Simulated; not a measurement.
Geometry optimisation, RKS B3LYP/STO-3G.

Input file:

```yaml
crystal:
  periodic: [false, false, false]
  atoms:
    - { symbol: C, position_ang: [1.2347, -1.1987, -1.4852] }
    - { symbol: C, position_ang: [1.5632, 0.2288, -0.9734] }
    - { symbol: C, position_ang: [0.309, 1.1159, -0.714] }
    - { symbol: B, position_ang: [-0.4073, 0.6391, 0.5703] }
    - { symbol: C, position_ang: [-1.1049, 0.8258, 2.032] }
    - { symbol: C, position_ang: [-1.3386, -0.4453, 1.391] }
    - { symbol: O, position_ang: [-2.6122, -0.605, 0.9061] }
    - { symbol: H, position_ang: [0.6202, -1.0463, -2.431] }
    - { symbol: H, position_ang: [2.1121, -1.7103, -1.6877] }
    - { symbol: H, position_ang: [0.6095, -1.7149, -0.7112] }
    - { symbol: H, position_ang: [2.1704, 0.1273, -0.0294] }
    - { symbol: H, position_ang: [2.2169, 0.7405, -1.7217] }
    - { symbol: H, position_ang: [0.6318, 2.1808, -0.5244] }
    - { symbol: H, position_ang: [-0.3547, 1.1386, -1.568] }
    - { symbol: H, position_ang: [-0.333, 0.8249, 2.8477] }
    - { symbol: H, position_ang: [-1.9485, 1.5841, 2.0785] }
    - { symbol: H, position_ang: [-0.7993, -1.3256, 1.7913] }
    - { symbol: H, position_ang: [-2.6068, -1.3486, 0.2808] }
basis:
  gaussian: { orbitals: STO-3G }
hamiltonian:
  xc: b3lyp
relax:
  f_tol: 0.02
  max_steps: 40
scf:
  lower_state_search: "off"
```

Run as:

```bash
$ dft run input.yaml --threads 1 --pin off --max-ram 2048MiB --backend cpu --events-out ev --progress --plain --runs-dir out
```

Problem. Where does it end, and by what steps?

Solution. It did not converge within its limit. The force dipped under the threshold on the way, but the program's further checks kept it going. Limits of this set-up: minimal basis. After 39 steps the energy has fallen by 1.276 eV; H18 moved furthest, 2.34 Å.

```csv
step,energy less start (eV),largest force component (eV/Å),accepted
0,0.0000,4.843,yes
2,-1.1955,0.405,yes
4,-1.2104,0.149,yes
6,-1.2152,0.047,yes
8,-1.2203,0.105,yes
10,-1.2277,0.095,yes
12,-1.2334,0.119,yes
14,-1.2371,0.044,yes
16,-1.2384,0.060,yes
18,-1.2396,0.051,yes
20,-1.2404,0.017,yes
22,-1.2415,0.103,yes
24,-1.2430,0.041,yes
26,-1.2442,0.048,yes
28,-1.2456,0.126,yes
30,-1.2483,0.036,yes
32,-1.2508,0.070,yes
34,-1.2518,0.259,yes
36,-1.2566,0.061,yes
38,-1.2660,0.570,yes
39,-1.2758,0.297,yes
```

```xyz
18
Properties=species:S:1:pos:R:3
C 0.375 -0.832 -1.718
C 1.494 -0.034 -0.978
C 0.916 1.197 -0.190
B -0.207 0.781 0.816
C -1.651 0.956 1.330
C -0.877 -0.372 1.610
O -1.321 -1.542 0.817
H -0.127 -0.194 -2.462
H 0.801 -1.703 -2.242
H -0.382 -1.187 -0.989
H 2.009 -0.706 -0.270
H 2.249 0.316 -1.707
H 1.739 1.668 0.387
H 0.564 1.963 -0.904
H -1.884 1.540 2.231
H -2.481 0.951 0.607
H -0.688 -0.574 2.685
H -0.565 -2.217 1.028
```

Time of the run: 2.1 min on 1 thread of Arm Neoverse V2, with other jobs on the host, peak memory 0.12 GiB.
